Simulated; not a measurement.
Reactions of C₂H₆ClFGe, SMILES `F[CH]([GeH3])CCl`.

Computed with an electronic-structure code on PBE0-D4/def2-TZVP structures; ΔE is electronic, products minus reactants. CCSD(T)/CBS is the MP2 limit (def2-TZVPP, def2-QZVPP) plus CCSD(T) − MP2 in def2-TZVPP, frozen cores. This one scheme is used for every species. DFT in def2-TZVPP. For Br, Ge outer-core shells are correlated without core-valence functions, which leaves a few kJ/mol of doubt a bond. Scalar relativity is left out up to krypton. Each species was taken in one conformer, which may not be the lowest.

```csv
reaction,PBE0-D4 (kJ/mol),CCSD(T)/CBS(def2) (kJ/mol)
`F[CH]([GeH3])CCl` + `CC#CO` → `CC#C[O][GeH3]` + `FCCCl`,-63,-66
`F[CH]([GeH3])CCl` + `[NH2][GeH3]` → `[GeH3][NH][GeH3]` + `FCCCl`,-33,-38
`F[CH]([GeH3])CCl` + `[SiH3][GeH3]` → `[GeH3][SiH2][GeH3]` + `FCCCl`,-61,-54
`F[CH]([GeH3])CCl` + `[SiH3][SiH2]S` → `S[SiH2][SiH2]CCl` + `F[CH2][GeH3]`,-13,-12
`F[CH]([GeH3])CCl` + `C=CBr` → `[GeH3]/[CH]=C\Br` + `FCCCl`,-21,-23
`F[CH]([GeH3])CCl` + `CO[SiH](O)F` → `CO[SiH](F)[O][GeH3]` + `FCCCl`,-65,-69
`F[CH]([GeH3])CCl` + `CS[SiH](F)Cl` → `F[SiH](Cl)[S][GeH3]` + `CC(F)CCl`,-113,-113
`F[CH]([GeH3])CCl` + `CC1=CO1` → `[GeH3][C]1=CO1` + `CC(F)CCl`,-29,-38
`F[CH]([GeH3])CCl` + `C=N` → `C=N[CH](F)[GeH3]` + `CCl`,4,11
`F[CH]([GeH3])CCl` + `C[NH][GeH3]` → `[GeH3][NH][GeH3]` + `CC(F)CCl`,-92,-98
```

Largest T1 diagnostic: 0.029, for `CC1=CO1`, so its coupled-cluster energy is less sure.

Wall times of runs on species here: PBE0-D4/def2-TZVP vibrational analysis (17 runs), 11 s to 3 min each. They ran on 2 to 4 threads of various AMD EPYC, Arm Neoverse and Intel Xeon processors (where recorded), plus one NVIDIA H100 GPU for one of the runs. Some shared hosts and GPUs; development build.
